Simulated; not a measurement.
Reactions of CH$_{3}$F$_{2}$NSi (`C=N[SiH](F)F`).

Gas-phase electronic energies from the program, PBE0-D4/def2-TZVP geometries. CBS: MP2 limit from def2 TZ/QZ plus the TZ coupled-cluster correction, frozen cores. This one scheme is used for every species, atoms too. DFT in def2-TZVPP. No spin–orbit coupling; open shells (•) take unrestricted orbitals. Spin–orbit coupling would lower the free atoms: a little for C, F, Si. Elements past krypton have def2 core potentials. For Te outer-core shells are correlated without core-valence functions, so the limit isn't a true one: a few kJ/mol of doubt a bond, and 10 to 20 or more in all where bonds break to atoms. One conformer a species, not always the lowest.

```json
{"reaction": "`C=N[SiH](F)F` → `F/C=N/[SiH2]F`", "r2SCAN-D4 (kJ/mol)": "160", "CCSD(T)/CBS(def2) (kJ/mol)": "177"}
{"reaction": "`C=N[SiH](F)F` + `SC[TeH]` → `F[SiH](F)S` + `C=NC[TeH]`", "r2SCAN-D4 (kJ/mol)": "-23", "CCSD(T)/CBS(def2) (kJ/mol)": "-12"}
{"reaction": "`C=N[SiH](F)F` + H₂ → `C=N[SiH2]F` + H–F", "r2SCAN-D4 (kJ/mol)": "142", "CCSD(T)/CBS(def2) (kJ/mol)": "134"}
{"reaction": "`C=N[SiH](F)F` → `F[Si]F` + `C=N`", "r2SCAN-D4 (kJ/mol)": "214", "CCSD(T)/CBS(def2) (kJ/mol)": "198"}
{"reaction": "`C=N[SiH](F)F` + `O[SiH2]F` → `F[SiH2]O[SiH](F)F` + `C=N`", "r2SCAN-D4 (kJ/mol)": "-80", "CCSD(T)/CBS(def2) (kJ/mol)": "-84"}
{"reaction": "`C=N[SiH](F)F` → C• + 2 F• + 3 H• + N• + Si•", "r2SCAN-D4 (kJ/mol)": "3266", "CCSD(T)/CBS(def2) (kJ/mol)": "3282"}
{"reaction": "`C=N[SiH](F)F` + H₂O → `C=N[SiH](O)F` + H–F", "r2SCAN-D4 (kJ/mol)": "41", "CCSD(T)/CBS(def2) (kJ/mol)": "40"}
{"reaction": "`C=N[SiH](F)F` + NH₃ → `N[SiH](F)F` + `C=N`", "r2SCAN-D4 (kJ/mol)": "-19", "CCSD(T)/CBS(def2) (kJ/mol)": "-21"}
{"reaction": "`C=N[SiH](F)F` + `BOCO` → `BOC[SiH](F)F` + `C=NO`", "r2SCAN-D4 (kJ/mol)": "174", "CCSD(T)/CBS(def2) (kJ/mol)": "185"}
{"reaction": "`C=N[SiH](F)F` + `CCl` → `C=N[SiH](F)CCl` + H–F", "r2SCAN-D4 (kJ/mol)": "161", "CCSD(T)/CBS(def2) (kJ/mol)": "156"}
```

Largest T1 diagnostic: 0.015, for `F[Si]F`.

Wall-clock times of runs on species here (2 to 11 atoms): PBE0-D4/def2-TZVPP single point (21 runs), 0.05 to 7 s each on 2 to 4 threads; r2SCAN-D4/def2-TZVPP single point (21 runs), 0.2 to 8.5 s each on 2 to 4 threads; CCSD(T)/def2-TZVPP single point (21 runs), 0.1 s to 4.7 min each on 2 to 4 threads, plus one NVIDIA H100 GPU for one of the runs; PBE0-D4/def2-TZVP vibrational analysis (18 runs), 0.15 s to 5.1 min each on 2 to 4 threads. They ran on various AMD EPYC, Arm Neoverse and Intel Xeon processors (where recorded). Some hosts and some GPUs were shared, and the program was a development build.
